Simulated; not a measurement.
A set of 12 reactions (ligand exchange), with CCSD(T)/CBS values in kJ/mol:

| reaction | ΔE |
| --- | --- |
| `NBNC=O` + H₂Se → `NB[SeH]` + `NC=O` | 16.8 |
| `C[CH](F)[InH2]` + `[SiH3]N[SiH3]` → `[SiH3][N]([SiH3])[InH2]` + `CCF` | -96.4 |
| `[SiH3][SiH]1CSS1` + `[OH][In]([SH])[Br]` → `[SiH3][O][In]([SH])[Br]` + `C1[SiH2]SS1` | -97.9 |
| `C[SiH](N)[AlH2]` + `N[SiH2]S` → `N[SiH2][S][AlH2]` + `C[SiH2]N` | -145.1 |
| `C[S][Mg][O][SiH3]` + CH₃OH → `C[O][Mg][O][SiH3]` + CH₃SH | -4.9 |
| `C[CH2][SnH2][SiH3]` + `BNC` → `BN(C)[SiH3]` + `C[CH2][SnH3]` | -3.5 |
| `BB` + HCl → `BCl` + BH₃ | -95.5 |
| `C[CH2][Al]([OH])[SH]` + CH₃NH₂ → `C[NH][Al]([OH])[SH]` + `CC` | -95.7 |
| `CO[SiH2]S[SiH](F)F` + `CC(=O)O` → `CC(=O)O[SiH](F)F` + `CO[SiH2]S` | -29.4 |
| `BO[SiH2]S[SiH3]` + `C=NCS` → `C=NCS[SiH3]` + `BO[SiH2]S` | 4.5 |
| `CSBO` + CH₃NH₂ → `CNBO` + CH₃SH | -49.1 |
| `O[SiH](O)N[Si](F)(F)F` + H₂S → `O[SiH](O)S` + `N[Si](F)(F)F` | 19.7 |

Gas-phase electronic energies from the program, PBE0-D4/def2-TZVP geometries. CBS: MP2 limit from def2 TZ/QZ plus the TZ coupled-cluster correction, frozen cores. This one scheme is used for every species. DFT in def2-TZVPP. B3LYP here is the variant with VWN-RPA as its local correlation; programs differ in this. def2 core potentials past Kr. For Br, In, Mg, Se, Sn outer-core shells are correlated without core-valence functions, which leaves a few kJ/mol of doubt a bond. Scalar relativity is left out up to krypton. One conformer a species, not always the lowest. Close contacts that the SMILES don't draw, and that count in the energies: S···Si 2.66 Å in `[SiH3][SiH]1CSS1`; S···Si 2.66 Å in `C1[SiH2]SS1`.

Q: Give the mean, mean absolute and largest difference (level minus CCSD(T)/CBS, kJ/mol) for: r2SCAN-D4, PBE0-D4, ωB97X-V, ωB97M-V, B2PLYP, PBE0, B3LYP, HF/def2-TZVPP, MP2/def2-TZVPP, SCS-MP2/def2-TZVPP, HF/def2-QZVPP, SCS-MP2/def2-QZVPP, HF/CBS(def2), MP2/CBS(def2). (An estimate is asked.)

A: The calculation gave: 
| level | mean | mean absolute | largest |
| --- | --- | --- | --- |
| r2SCAN-D4 | 2.8 | 4.0 | 9.4 |
| PBE0-D4 | 6.7 | 8.3 | 21.0 |
| ωB97X-V | 2.0 | 2.9 | 11.0 |
| ωB97M-V | 1.2 | 3.2 | 12.0 |
| B2PLYP | -1.1 | 2.9 | 8.9 |
| PBE0 | 6.0 | 8.5 | 18.2 |
| B3LYP | 1.4 | 4.9 | 18.5 |
| HF/def2-TZVPP | -6.4 | 10.2 | -31.7 |
| MP2/def2-TZVPP | -3.5 | 3.9 | -10.8 |
| SCS-MP2/def2-TZVPP | -4.3 | 4.9 | -12.1 |
| HF/def2-QZVPP | -7.1 | 10.9 | -34.5 |
| SCS-MP2/def2-QZVPP | -4.4 | 4.5 | -12.3 |
| HF/CBS(def2) | -7.2 | 11.0 | -34.9 |
| MP2/CBS(def2) | -3.3 | 4.4 | -11.6 |

The largest T1 diagnostic in the set is 0.016, for `NC=O` (customary mark 0.02).

CCSD(T)/CBS is a level of theory with its own doubt, and the functionals carry their triple-zeta basis error, so these figures describe this set and don't rank the functionals.

Wall times of runs on species here (2 to 14 atoms): PBE0-D4/def2-TZVPP single point (46 runs), 0.2 to 8.5 s each on 2 to 4 threads, plus one NVIDIA H100 GPU for 5 of the runs; B97M-V/def2-TZVPP single point (39 runs), 0.55 to 33 s each on 2 to 4 threads, plus one NVIDIA H100 GPU for 3 of the runs; CCSD(T)/def2-TZVPP single point (46 runs), 0.25 s to 12 min each on 2 to 4 threads, plus one NVIDIA H100 GPU for 11 of the runs; PBE0-D4/def2-TZVP vibrational analysis (39 runs), 1.5 s to 10 min each on 2 to 4 threads, plus one NVIDIA H100 GPU for 5 of the runs. They ran on various AMD EPYC, Arm Neoverse and Intel Xeon processors (where recorded). Some hosts and some GPUs were shared, and the program was a development build.
